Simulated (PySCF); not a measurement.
PySCF job for B(H)2(Cl)(HOMe) (CH6BClO), SMILES BCl.OC (of its parts, which are bonded in the computed structure), neutral, multiplicity 1, HF/pcSseg-1. Geometry optimised at PBE-D3(BJ)/def2-SVP.

```python
import numpy as np
from pyscf import gto, scf, dft
from pyscf.prop.nmr import rhf as nmr

mol = gto.M(
    atom='''
    B     0.99966120    0.14286156    0.33808592
    H     0.92473469    0.53366317    1.49821562
    H     2.06674658    0.30758262   -0.23590779
    Cl    0.24281492   -1.50780784    0.08160786
    C    -1.31502329    1.38967908   -0.00133965
    O     0.02308731    1.18291254   -0.51395563
    H    -1.28166230    1.84703494    1.00801583
    H    -1.75813930    0.38021242    0.06219531
    H    -1.88002438    2.01806236   -0.71502530
    H     0.50762641    2.03049529   -0.57557381
    ''',
    basis='pcSseg-1',
    charge=0,
    spin=0,
    max_memory=1600,
    verbose=3,
)
mf = scf.RHF(mol)
mf.conv_tol = 1e-10
mf.max_cycle = 100
mf.kernel()
n = nmr.NMR(mf)
n.verbose = 2
n.max_cycle_cphf = 60
sigma = n.kernel()
print('atom   isotropic/ppm   span/ppm')
for i, s in enumerate(sigma):
    w = np.linalg.eigvalsh((s + s.T) / 2)
    print(f'{mol.atom_symbol(i):2s}{i + 1:3d} {w.mean():14.3f} {w[2] - w[0]:11.3f}')
```

Log of the run:

```
converged SCF energy = -600.371715559679
atom   isotropic/ppm   span/ppm
B   1        105.647      29.867
H   2         28.155       7.346
H   3         27.979       7.695
Cl  4       1007.505     307.285
C   5        137.020      79.676
O   6        307.465     133.980
H   7         28.109       9.622
H   8         26.791       9.320
H   9         27.903      10.706
H  10         28.903      25.385
```

The run converged.

Cost: roughly 12 core-seconds.
